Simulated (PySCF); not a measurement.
## Peak assignment

Atom-mapped SMILES (the numbers label the heavy atoms): `[CH3:1][C:2](=[O:3])[C:4](=[O:5])[CH2:6][O:7][SiH3:8]`. Hydrogens are named by the atom that carries them.

Theoretical values (PySCF 2.14): σ from GIAO-PBE0/pcSseg-1, coordinates at the GFN2-xTB level. Non-relativistic Hamiltonian, rapidly exchanging positions averaged, in vacuum, single conformer.

Chemical shifts δ = σref − σ; 13C (σref 186.93), 1H (σref 31.72) vs TMS, all at this level.

(1) Assign these signals to the numbered atoms. 13C{1H} NMR (computed): δ 204.3, 199.8, 72.1, 27.9.

(2) Assign these signals to the numbered atoms. 1H NMR (300 MHz, computed): δ 5.02 (s, 2H), 4.95 (s, 3H), 2.47 (s, 3H).

Answers

(1) 
204.3 → C2, ketone carbonyl carbon: low-lying n→π* states of the double bond to the heteroatom give a large paramagnetic term (-271 ppm)
199.8 → C4, ketone carbonyl carbon
72.1 → C6, sp3 CH2 bonded to O, α to a carbonyl: pulled downfield by the heteroatom
27.9 → C1, methyl carbon α to a carbonyl: α to the electron-withdrawing carbonyl group

(2) 
| δ (ppm) | atoms | environment | reason |
| --- | --- | --- | --- |
| 5.02 | H(C6) | hydrogen on an sp3 CH2 bonded to O, α to a carbonyl | its carbon carries O, an electronegative neighbour |
| 4.95 | H(Si8) | hydrogen on a silicon bonded to O | – |
| 2.47 | H(C1) | hydrogen on a methyl carbon α to a carbonyl | α to C=O |

H(C6) and H(Si8) lie closer than the usual error of such a calculation, so a measured spectrum could show them in the other order.

Shifts are as computed. Against solution values, carbons near 30 ppm lie about +3 ppm off and those near 130 ppm about +5 ppm. Of 1309 compounds with measured shifts, 239 miss one by over three times the rms of a fit or turn the order of signals round; such compounds aren't used in these exercises. Multiplicities follow the n + 1 count of equivalent neighbours, as no J values were calculated; m marks all less simple cases, F and P coupling included.

Time and hardware: the PBE0/pcSseg-1 NMR shielding run behind this (16 atoms in its input) took 57 s (wall time) on one thread of Arm Neoverse N1, with a peak memory of 0.82 GiB. The host was shared, so the time is rough.
